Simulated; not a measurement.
Calculated with an electronic-structure code (gas phase, PBE0-D4/def2-TZVP geometries, no zero-point term in ΔE). CCSD(T)/CBS adds triple-zeta CCSD(T) − MP2 to the extrapolated MP2 energy (def2 sets, frozen cores). This one scheme is used for every species. Functionals use def2-TZVPP. Scalar relativity is left out up to krypton. Each species was taken in one conformer, which may not be the lowest.

Consider the ligand exchange at the Si–C bond: `[SiH3]C[O][ZnH]` + `O[Si]O[SiH3]` → `[SiH3]O[Si]O[SiH3]` + `C[O][ZnH]`.

`[SiH3]C[O][ZnH]`:

Cartesian coordinates in Å:
```
Si 0.952 0.731 -0.470
C -0.733 0.781 0.375
O -1.408 -0.427 0.135
Zn -0.747 -2.081 0.265
H 0.799 0.670 -1.948
H 1.878 1.844 -0.116
H 1.565 -0.567 -0.034
H -0.609 0.980 1.451
H -1.334 1.612 -0.017
H -0.363 -3.543 0.359
```

`O[Si]O[SiH3]`:

```xyz
8

O     0.938    1.156    2.351
Si    0.125   -0.175    1.837
O     0.078    0.087    0.203
Si   -0.470   -0.574   -1.202
H     1.222    1.800    1.694
H    -1.415    0.375   -1.842
H    -1.163   -1.861   -0.938
H     0.685   -0.809   -2.103
```

`[SiH3]O[Si]O[SiH3]`:

Z-matrix (Å, degrees):
```
Si
O 1 1.643
H 1 1.483 2 108.8
H 1 1.486 2 110.6 3 -120.2
H 1 1.483 2 108.8 3 119.6
Si 2 1.640 1 146.7 3 120.1
O 6 1.640 2 100.5 1 179.9
Si 7 1.643 6 146.7 2 -180.0
H 8 1.483 7 108.8 6 120.1
H 8 1.483 7 108.8 6 -120.3
H 8 1.486 7 110.6 6 -0.1
```

`C[O][ZnH]`:

Cartesian coordinates in Å:
```
C -0.552 -0.142 -0.881
O 0.102 -0.678 0.229
Zn 0.963 0.128 1.548
H -0.961 -0.960 -1.486
H 0.118 0.439 -1.530
H -1.393 0.510 -0.605
H 1.723 0.701 2.725
```

Is it downhill or uphill in electronic energy at CCSD(T)/CBS, and by how much? (Best estimate.)

The calculation gave: Downhill: ΔE = -107.6 kJ/mol.

What do these levels give: r2SCAN-D4, ωB97X-V, B2PLYP, PBE, r2SCAN, HF/def2-TZVPP, MP2/def2-TZVPP, SCS-MP2/def2-TZVPP, CCSD(T)/def2-TZVPP, MP2/def2-QZVPP, MP2/CBS(def2), CCSD/CBS(def2)? (Best estimate.)

The calculation gave: r2SCAN-D4 -102.8, ωB97X-V -105.7, B2PLYP -113.7, PBE -90.6, r2SCAN -103.1, HF/def2-TZVPP -139.1, MP2/def2-TZVPP -111.8, SCS-MP2/def2-TZVPP -117.4, CCSD(T)/def2-TZVPP -108.3, MP2/def2-QZVPP -112.4, MP2/CBS(def2) -111.2, CCSD/CBS(def2) -112.5 kJ/mol.

Largest T1 diagnostic among the species: 0.017.

From PBE to PBE0 (25 % exact exchange), in def2-TZVPP and without D4, ΔE moves by −8.2 kJ/mol. The D4 term adds +3.2 kJ/mol with B3LYP and +1.5 kJ/mol with PBE0; it sums over pairs of atoms, weighted by their polarisabilities, and B3LYP, whose exchange is more repulsive, gets the larger term.

B3LYP here is the variant with VWN-RPA as its local correlation; programs differ in this.

Wall-clock times of runs on species here (7 to 11 atoms): PBE0-D4/def2-TZVPP single point (4 runs), 2 to 3.6 s each on 2 to 4 threads; r2SCAN-D4/def2-TZVPP single point (4 runs), 3.1 to 5.5 s each on 2 to 4 threads; CCSD(T)/def2-QZVPP single point, 14 s on one NVIDIA H100 GPU, with 2 threads; MP2/def2-QZVPP single point, 24 s on 4 threads; CCSD(T)/def2-TZVPP single point (2 runs), 3 s to 1.7 min each on 2 to 4 threads, plus one NVIDIA H100 GPU for one of the runs; PBE0-D4/def2-TZVP vibrational analysis (3 runs), 59 s to 2.5 min each on 2 to 4 threads. They ran on various AMD EPYC, Arm Neoverse and Intel Xeon processors. The hosts and some GPUs were shared, and the program was a development build.
